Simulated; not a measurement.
Reactions of CH₇NSn, SMILES `C[NH][SnH3]`.

Computed with an electronic-structure code on PBE0-D4/def2-TZVP structures; ΔE is electronic, products minus reactants. CCSD(T)/CBS is the MP2 limit (def2-TZVPP, def2-QZVPP) plus CCSD(T) − MP2 in def2-TZVPP, frozen cores. This one scheme is used for every species. Elements past krypton have def2 core potentials. For In, Sn outer-core shells are correlated without core-valence functions, which leaves a few kJ/mol of doubt a bond. Each species was taken in one conformer, which may not be the lowest.

Order these by ΔE at CCSD(T)/CBS, lowest first. (Best estimate.)
A. `C[NH][SnH3]` + `[OH][AlH2]` → `[CH3][AlH][OH]` + `[NH2][SnH3]`
B. `C[NH][SnH3]` + `FCS` → `FC[S][SnH3]` + CH₃NH₂
C. `C[NH][SnH3]` + `FC(F)Cl` → `C[NH][SnH2][F]` + `FCCl`
D. `C[NH][SnH3]` + `[OH][In]([F])[F]` → `C[O][In]([F])[F]` + `[NH2][SnH3]`
E. `C[NH][SnH3]` + `N=C=O` → `O=C=[N][SnH3]` + CH₃NH₂
F. `C[NH][SnH3]` + `OCC=S` → `C[NH][SnH2][OH]` + `CC=S`
G. `C[NH][SnH3]` + `C=N` → `C=[N][SnH3]` + CH₃NH₂

C (-128.5 kJ/mol), F (-115.5 kJ/mol), A (-90.1 kJ/mol), B (-70.4 kJ/mol), E (-59.6 kJ/mol), G (-1.9 kJ/mol), D (+20.9 kJ/mol).

Largest T1 diagnostic: 0.018, for `N=C=O`.

Wall times of runs on species here (4 to 11 atoms): PBE0-D4/def2-TZVPP single point (19 runs), 0.6 to 4 s each; PBE0-D4/def2-TZVP vibrational analysis (17 runs), 9.5 s to 2.9 min each. They ran on 2 to 4 threads of various AMD EPYC and Arm Neoverse processors (where recorded). Some hosts were shared with other jobs. The program was a development build.
